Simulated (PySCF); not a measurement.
Predicted microwave data (PBE0/pcSseg-1 in PySCF (dipole) on a GFN2-xTB geometry, gas phase) for one isomer of C6H10ClFO:

```
Rotational constants : A = 2101, B = 1020, C = 773.2 MHz
Dipole components    : |μa| = 0.96 D, |μb| = 1.86 D, |μc| = 0.63 D
Inertial defect      : -82.64 u·Å²
κ                    : -0.63
```

Question: Which candidate fits, each taken in the one conformer that was computed?
A. `[CH3:1][C@H:2]([F:3])[C:4]([CH3:5])([CH3:6])[C:7](=[O:8])[Cl:9]` with C1–C2–C4–C5 56°, C2–C4–C7–O8 -12°
B. `[CH3:1][CH:2]([CH3:3])[C@H:4]([F:5])[CH2:6][C:7](=[O:8])[Cl:9]` with C1–C2–C4–F5 177°, C2–C4–C6–C7 -80°, C4–C6–C7–O8 134°
C. `[CH3:1][CH:2]([CH3:3])[CH2:4][C@H:5]([F:6])[C:7](=[O:8])[Cl:9]` with C1–C2–C4–C5 -70°, C2–C4–C5–F6 -62°, C4–C5–C7–O8 -81°
D. `[F:1][C@@H:2]1[CH2:3][C@@H:4]([Cl:5])[CH2:6][CH2:7][CH2:8][O:9]1` with F1–C2–C3–C4 -56°, C2–C3–C4–Cl5 155°, C3–C4–C6–C7 40°, C4–C6–C7–C8 36°
E. `[CH3:1][CH2:2][CH2:3][C@@:4]([CH3:5])([F:6])[C:7](=[O:8])[Cl:9]` with C1–C2–C3–C4 179°, C2–C3–C4–C5 -178°, C3–C4–C7–O8 59°

Answer: D. It is F[C@@H]1C[C@@H](Cl)CCCO1, an asymmetric top, point group C1. The candidates at the same level (rigid rotor, commonest isotopes):

```csv
SMILES,A (MHz),B (MHz),C (MHz),μa (D),μb (D),μc (D),Δ (u·Å²),point group,rotor
C[C@H](F)C(C)(C)C(=O)Cl,2241,950.4,842.2,0.74,1.02,0.70,-157.20,C1,asymmetric top
CC(C)C[C@H](F)C(=O)Cl,2520,671.0,640.5,2.83,0.14,0.04,-164.76,C1,near-prolate asymmetric top
CCC[C@@](C)(F)C(=O)Cl,1710,954.8,845.8,1.84,1.67,0.09,-227.43,C1,asymmetric top
F[C@@H]1C[C@@H](Cl)CCCO1,2101,1020,773.2,0.96,1.86,0.63,-82.64,C1,asymmetric top
CC(C)[C@H](F)CC(=O)Cl,1944,841.4,780.8,1.63,0.15,0.03,-213.38,C1,asymmetric top
```

`CC(C)C[C@H](F)C(=O)Cl` has B 34 % too low; `CCC[C@@](C)(F)C(=O)Cl` has A 19 % too low; `CC(C)[C@H](F)CC(=O)Cl` has B 17 % too low; `C[C@H](F)C(C)(C)C(=O)Cl` has C 9 % too high. No structure here is proved a minimum.

Time and hardware: 5 timed runs behind this (PBE0/pcSseg-1 NMR shielding; inputs of 19 atoms) took 33 s to 1.8 min of wall time each (median 61 s), on one thread of various Arm Neoverse and Intel Xeon processors (where recorded). Some hosts were shared with other jobs, which can slow a run.
